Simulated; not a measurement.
Results of a calculation; reference values are marked as such.
Br+, configuration [Ar] 3d10 4s2 4p4. Level of theory: scalar-relativistic Kohn-Sham, r2SCAN, spin-unpolarised, spherical densities, finite nucleus; meta-GGA in the generalised Kohn-Sham scheme; Fermi nuclear charge, rms radius 4.14 fm (a radial shooting solver on a logarithmic mesh with Libxc functionals).

Normalised radial functions P(r) = r R(r), r in bohr:

```
   r/bohr * 2p, o 4p (the largest magnitude, 2.39, reaches the edge; | marks zero, & curves that meet)
 0.002796                             &
  0.00367                             &
 0.004779                             &
 0.006273                             o*
 0.008168                             o*
  0.01064                             o*
  0.01396                             o *
  0.01818                             o  *
  0.02386                             |o   *
  0.03107                             |o      *
  0.04046                             |o         *
   0.0531                             | o             *
  0.06915                             | o                 *
  0.09076                             | o                      *
   0.1182                             | o                        *
   0.1539                             | o                       *
    0.202                             o                     *
    0.263                           o |              *
   0.3452                         o   |       *
   0.4496                         o   |  *
   0.5854                           o |*
   0.7684                             *o
        1                             *    o
    1.313                             *       o
     1.71                             *        o
    2.227                             *      o
    2.923                             *    o
    3.806                             * o
    4.995                             *o
    6.505                             &
```

2p: eigenvalue -1550.1 eV, 0 radial nodes, <r> = 0.165 bohr, 90 % of the charge inside 0.270 bohr. 4p: eigenvalue -17.797 eV, 2 radial nodes at r = 0.201, 0.701 bohr, <r> = 1.95 bohr, 90 % of the charge inside 2.95 bohr.

Timing: the calculation behind this took 0.11 s of wall time on one thread (processor not recorded).
